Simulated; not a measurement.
Reactions of C$_{2}$H$_{8}$B$_{2}$Si (`BC1(B)C[SiH2]1`).

Calculated with an electronic-structure code (gas phase, PBE0-D4/def2-TZVP geometries, no zero-point term in ΔE). CCSD(T)/CBS is the MP2 limit (def2-TZVPP, def2-QZVPP) plus CCSD(T) − MP2 in def2-TZVPP, frozen cores. This one scheme is used for every species, atoms too. No spin–orbit coupling; open shells (•) take unrestricted orbitals. Spin–orbit coupling would lower the free atoms: a little for B, C, Si. One conformer a species, not always the lowest.

| reaction | CCSD(T)/CBS(def2) (kJ/mol) |
| --- | --- |
| `BC1(B)C[SiH2]1` → 2 B• + 2 C• + 8 H• + Si• | 4719 |
| `BC1(B)C[SiH2]1` + `CNCN` → `BN(C)CN` + `BC1C[SiH2]1` | ? |
| `BC1(B)C[SiH2]1` + `C=C[SiH2]N` → `BN[SiH2]C=C` + `BC1C[SiH2]1` | -95 |
| `BC1(B)C[SiH2]1` + `N[SiH](F)F` → `BN[SiH](F)F` + `BC1C[SiH2]1` | -86 |

Question: Fill in the missing values. (Best estimate.)

Answer: The calculation gave: `BC1(B)C[SiH2]1` + `CNCN` → `BN(C)CN` + `BC1C[SiH2]1`: -110.1 kJ/mol.

Largest T1 diagnostic: 0.014, for B•.

Wall-clock times of runs on species here: CCSD(T)/def2-TZVPP single point (8 runs), 2.5 s to 8.4 min each. They ran on 2 to 4 threads of various AMD EPYC, Arm Neoverse and Intel Xeon processors (where recorded), plus one NVIDIA H100 GPU for one of the runs. Some shared hosts and GPUs; development build.
